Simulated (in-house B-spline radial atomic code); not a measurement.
Lr6+: [Kr] (4d3/2)4 (4d5/2)5 4f14 5s2 5p6 5d10 5f12 6s2 6p6 (with a hole in an inner shell)

Level of theory: Dirac-Hartree-Fock, average of the jj configuration, Fermi nucleus of rms radius 5.94651 fm; calculated with a radial B-spline atomic code at the basis-set limit.

Effective charges: Z_r = [3n² - l(l+1)]/(2<r>) from the radius, Z_e = n√(-2ε) from the energy, and Slater's rules. Values are occupation-weighted means over j. An effective charge above Z reflects the relativistic contraction of the inner shells.

```json
{"shell": "1s", "electrons": "2", "ε (eV)": "-154310", "<r> (bohr)": "0.01143", "Z_r": "131.22", "Z_e": "106.50", "Slater": "102.70"}
{"shell": "2s", "electrons": "2", "ε (eV)": "-30460", "<r> (bohr)": "0.04703", "Z_r": "127.59", "Z_e": "94.63", "Slater": "98.85"}
{"shell": "2p", "electrons": "6", "ε (eV)": "-24924", "<r> (bohr)": "0.04526", "Z_r": "110.47", "Z_e": "85.60", "Slater": "98.85"}
{"shell": "3s", "electrons": "2", "ε (eV)": "-8140.2", "<r> (bohr)": "0.1232", "Z_r": "109.55", "Z_e": "73.38", "Slater": "91.75"}
{"shell": "3p", "electrons": "6", "ε (eV)": "-6599.2", "<r> (bohr)": "0.129", "Z_r": "96.94", "Z_e": "66.07", "Slater": "91.75"}
{"shell": "3d", "electrons": "10", "ε (eV)": "-5179.6", "<r> (bohr)": "0.1203", "Z_r": "87.31", "Z_e": "58.53", "Slater": "81.85"}
{"shell": "4s", "electrons": "2", "ε (eV)": "-2333.7", "<r> (bohr)": "0.2649", "Z_r": "90.58", "Z_e": "52.39", "Slater": "75.25"}
{"shell": "4p", "electrons": "6", "ε (eV)": "-1815.9", "<r> (bohr)": "0.2871", "Z_r": "80.10", "Z_e": "46.21", "Slater": "75.25"}
{"shell": "4d", "electrons": "9", "ε (eV)": "-1290", "<r> (bohr)": "0.2996", "Z_r": "70.10", "Z_e": "38.95", "Slater": "64.20"}
{"shell": "4f", "electrons": "14", "ε (eV)": "-804.62", "<r> (bohr)": "0.2878", "Z_r": "62.55", "Z_e": "30.76", "Slater": "53.45"}
{"shell": "5s", "electrons": "2", "ε (eV)": "-635.72", "<r> (bohr)": "0.5355", "Z_r": "70.02", "Z_e": "34.18", "Slater": "46.20"}
{"shell": "5p", "electrons": "6", "ε (eV)": "-462.19", "<r> (bohr)": "0.6011", "Z_r": "60.73", "Z_e": "29.14", "Slater": "46.20"}
{"shell": "5d", "electrons": "10", "ε (eV)": "-273.04", "<r> (bohr)": "0.6921", "Z_r": "49.85", "Z_e": "22.40", "Slater": "32.85"}
{"shell": "6s", "electrons": "2", "ε (eV)": "-164.03", "<r> (bohr)": "1.135", "Z_r": "47.59", "Z_e": "20.83", "Slater": "16.05"}
{"shell": "6p", "electrons": "6", "ε (eV)": "-114.31", "<r> (bohr)": "1.349", "Z_r": "39.29", "Z_e": "17.39", "Slater": "16.05"}
{"shell": "5f", "electrons": "12", "ε (eV)": "-107.02", "<r> (bohr)": "0.8804", "Z_r": "35.78", "Z_e": "14.02", "Slater": "22.15"}
```

The least bound orbital is 5f7/2 at -105.6 eV, while the most diffuse is 6p3/2 (<r> = 1.415 bohr against 0.8891 bohr): energy order and size order differ. The part-filled 4d shell lies below the filled 6p shell in orbital energy.

For the 1s electron the small component carries 16.7 % of the norm, the zero-frequency Breit interaction raises the level by 766.4 eV, self-energy by 565.1 eV, and vacuum polarisation lowers it by 169.1 eV.

The density falls to 0.001 bohr⁻³ at 2.851 bohr; Σ<r²> = 37.843 bohr² gives, by the non-relativistic formula and without the paramagnetism of open shells, a Langevin diamagnetic susceptibility of -29.97×10⁻⁶ cm³/mol.

Cost: the run behind this took 1.6 s of wall time on one thread (processor not recorded).
